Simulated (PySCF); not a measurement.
The aim was a calculation of CH4Si, charge -1, doublet, geometry from GFN2-xTB (a state made from the parent by changing its charge; the spin is typed, not shown lowest) with CCSD/3-21G run with PySCF.

Input for PySCF:
```python
from pyscf import gto, scf, cc

mol = gto.M(
    atom='''
C    -1.160545   -0.042206    0.361801
Si    0.557851    0.018464   -0.213228
H    -1.786896    0.805471    0.041220
H    -1.696400   -0.974873    0.123815
H     1.378116   -1.094263    0.379246
H     1.258529    1.258410    0.270099
''',
    basis='3-21g',
    charge=-1,
    spin=1,
    verbose=4,
)

mf = scf.UHF(mol)
mf.kernel()

mycc = cc.CCSD(mf)
mycc.max_cycle = 3
mycc.kernel()
print('E(CCSD) = %.10f' % mycc.e_tot)
mf.analyze()
```

Output, abridged:

```
 ** Mulliken pop alpha/beta on meta-lowdin orthogonal AOs **
 ** Mulliken pop       alpha | beta **
pop of  0 C 1s        0.99987 | 0.99987
pop of  0 C 2s        0.62346 | 0.54286
pop of  0 C 3s        0.00205 | 0.00110
pop of  0 C 2px       0.61983 | 0.57341
pop of  0 C 2py       0.54353 | 0.49984
pop of  0 C 2pz       0.92610 | 0.20386
pop of  0 C 3px       0.00097 | 0.00100
pop of  0 C 3py       0.00056 | 0.00070
pop of  0 C 3pz       0.01163 | 0.00268
pop of  1 Si 1s        1.00000 | 1.00000
pop of  1 Si 2s        0.99995 | 0.99995
pop of  1 Si 3s        0.63594 | 0.59552
pop of  1 Si 4s        0.01104 | 0.00213
pop of  1 Si 2px       0.99986 | 0.99986
pop of  1 Si 2py       0.99991 | 0.99991
pop of  1 Si 2pz       0.99996 | 0.99996
pop of  1 Si 3px       0.33849 | 0.35820
pop of  1 Si 3py       0.37189 | 0.38524
pop of  1 Si 3pz       0.78295 | 0.66048
pop of  1 Si 4px       0.00492 | 0.00556
pop of  1 Si 4py       0.00236 | 0.00220
pop of  1 Si 4pz       0.01000 | 0.01028
pop of  2 H 1s        0.45059 | 0.49603
pop of  2 H 2s        0.00321 | 0.00263
pop of  3 H 1s        0.45059 | 0.49603
pop of  3 H 2s        0.00321 | 0.00263
pop of  4 H 1s        0.60234 | 0.57827
pop of  4 H 2s        0.00122 | 0.00076
pop of  5 H 1s        0.60234 | 0.57827
pop of  5 H 2s        0.00122 | 0.00076
In total            13.00000 | 12.00000
 ** Mulliken atomic charges   ( Nelec_alpha | Nelec_beta ) **
charge of  0C =     -0.55333  (     3.72799      2.82534 )
charge of  1Si =     -0.17656  (     7.15727      7.01929 )
charge of  2H =      0.04754  (     0.45380      0.49866 )
charge of  3H =      0.04754  (     0.45380      0.49866 )
charge of  4H =     -0.18259  (     0.60357      0.57902 )
charge of  5H =     -0.18259  (     0.60357      0.57902 )

WARN: System has nonzero charge -1; the dipole moment is origin-dependent.
Location of origin: [0. 0. 0.]

Dipole moment(X, Y, Z, Debye): -1.67920, -0.05714,  0.60820
```

Question: Find the mistake and give the fix.

Answer: mycc.max_cycle is too small. The run doesn't converge: `UCCSD not converged`. Mend: leave the default.
```diff
 mycc = cc.CCSD(mf)
-mycc.max_cycle = 3
 mycc.kernel()
```
The mended run converges to -327.44398 Eh.
